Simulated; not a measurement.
Program: an electronic-structure code. Geometries: PBE0-D4/def2-TZVP. ΔE: electronic, gas phase. CCSD(T)/CBS is the MP2 limit (def2-TZVPP, def2-QZVPP) plus CCSD(T) − MP2 in def2-TZVPP, frozen cores. Double bonds are as drawn, so ΔE can hold a change between cis and trans. DFT in def2-TZVPP. B3LYP here is the variant with VWN-RPA as its local correlation; programs differ in this. One conformer a species, not always the lowest. Close contacts that the SMILES don't draw, and that count in the energies: S···Al 2.57 Å in `C=[C]([AlH2])[SiH2]S`.

Reaction (formal exchange of groups at the Si–C bond): `C/N=C\[SiH2]S` + `C=[C](N)[AlH2]` → `C=[C]([AlH2])[SiH2]S` + `C/N=C\N`

Q: Is it downhill or uphill in electronic energy at CCSD(T)/CBS, and by how much? (Best estimate.)

A: the program gave: Downhill: ΔE = -18.7 kcal/mol.

Q: What do these levels give: PBE0-D4, B3LYP-D4, B3LYP, HF/def2-TZVPP, HF/def2-QZVPP, MP2/CBS(def2)? (Estimate.)

A: Computed: PBE0-D4 -20.2, B3LYP-D4 -17.5, B3LYP -16.3, HF/def2-TZVPP -15.9, HF/def2-QZVPP -15.8, MP2/CBS(def2) -20.2 kcal/mol.

Largest T1 diagnostic among the species: 0.013.

From PBE to PBE0 (25 % exact exchange), in def2-TZVPP and without D4, ΔE moves by −1.0 kcal/mol. The D4 term adds −1.3 kcal/mol with B3LYP and −0.6 kcal/mol with PBE0; it sums over pairs of atoms, weighted by their polarisabilities, and B3LYP, whose exchange is more repulsive, gets the larger term. In def2-TZVPP, CCSD(T) changes the Hartree–Fock value by −2.9 kcal/mol (the triples alone add −0.6 kcal/mol) and MP2 changes it by −4.5 kcal/mol.

Wall-clock times of runs on species here (10 to 12 atoms): PBE0-D4/def2-TZVPP single point (4 runs), 2.7 to 3.9 s each; MP2/def2-QZVPP single point (4 runs), 19 to 34 s each; PBE0-D4/def2-TZVP relaxation (4 runs), 20 to 40 s each; PBE0-D4/def2-TZVP vibrational analysis (3 runs), 95 s to 3.7 min each. They ran on 2 to 4 threads of various Arm Neoverse and Intel Xeon processors (where recorded). Some hosts were shared with other jobs. The program was a development build.
